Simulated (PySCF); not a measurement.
Tb(IV) with different ligands

Computed with PySCF 2.14.0, PBE0, def2-SVP on the ligands, density fitting, scalar-relativistic core potentials, no spin-orbit coupling, vacuum. The metal has lcecp-2-SVP with ECP53. Each complex is relaxed within the symmetry of a template of the same shape. Distances are means of the shortest metal–ligand contacts, charges and spins Mulliken's; removal energies are rigid, with the ligand's formal charge and no counterpoise, so too large; for an anion taken off a cation in vacuum most of it is the attraction of opposite charges, and multiply charged cations can part far more cheaply with an electron moved from ligand to metal. lcecp potentials hold a fixed number of 4f electrons in the core, out of states, spins and gaps. Ligands: NC cyanide bound by N.

```json
{"complex": "[Tb(CH3)3]+", "point group": "C3", "M–first ligand (Å)": "2.198", "charge on M (e)": "1.12", "removal of one first-named ligand (eV)": "16.69", "strongest infrared band, degenerate modes summed (cm⁻¹)": "519", "unstable modes (below −25 cm⁻¹)": "0"}
{"complex": "[Tb(CN)3]+", "point group": "C3v", "M–first ligand (Å)": "2.171", "charge on M (e)": "1.64", "removal of one first-named ligand (eV)": "14.98", "strongest infrared band, degenerate modes summed (cm⁻¹)": "2255", "unstable modes (below −25 cm⁻¹)": "0"}
{"complex": "[Tb(NH2)3]+", "point group": "C3v", "M–first ligand (Å)": "2.039", "charge on M (e)": "1.25", "removal of one first-named ligand (eV)": "17.87", "strongest infrared band, degenerate modes summed (cm⁻¹)": "3517", "unstable modes (below −25 cm⁻¹)": "0"}
{"complex": "[Tb(NC)3]+", "point group": "C3v", "M–first ligand (Å)": "2.040", "charge on M (e)": "1.74", "removal of one first-named ligand (eV)": "14.99", "strongest infrared band, degenerate modes summed (cm⁻¹)": "2007", "unstable modes (below −25 cm⁻¹)": "0"}
{"complex": "[Tb(SH)3]+", "point group": "C3", "M–first ligand (Å)": "2.421", "charge on M (e)": "0.91", "removal of one first-named ligand (eV)": "15.35", "strongest infrared band, degenerate modes summed (cm⁻¹)": "2678", "unstable modes (below −25 cm⁻¹)": "0"}
```

**Question.** What does the calculation give for [Tb(OH)3]+?

**Answer.** point group: C3v, M–first ligand (Å): 1.924, charge on M (e): 1.54, removal of one first-named ligand (eV): 18.54, strongest infrared band, degenerate modes summed (cm⁻¹): 3901, unstable modes (below −25 cm⁻¹): 0.
```xyz
7

Tb    0.0000    0.0000   -0.6720
O     1.7999    0.0000    0.0073
H     2.5955    0.0000    0.5549
O    -0.9000    1.5588    0.0073
H    -1.2977    2.2478    0.5549
O    -0.9000   -1.5588    0.0073
H    -1.2978   -2.2478    0.5549
```

Moved off a saddle point of the template and relaxed again: [Tb(CH3)3]+, [Tb(CN)3]+, [Tb(NH2)3]+, [Tb(NC)3]+, [Tb(SH)3]+. One start shape was tried for each, so a minimum needn't be the lowest isomer. Oxidation states forced by the potential, rare, strongly oxidising or of another configuration in reality: [Tb(CH3)3]+, [Tb(OH)3]+, [Tb(CN)3]+, [Tb(NH2)3]+, [Tb(NC)3]+, [Tb(SH)3]+.

Timing: 24 timed runs behind this (inputs of 7 to 13 atoms) took 0.6 s to 4.8 min of wall time each (median 38 s), on 2 threads of various Arm Neoverse and Intel Xeon processors. The hosts were shared with other jobs, which can slow a run.
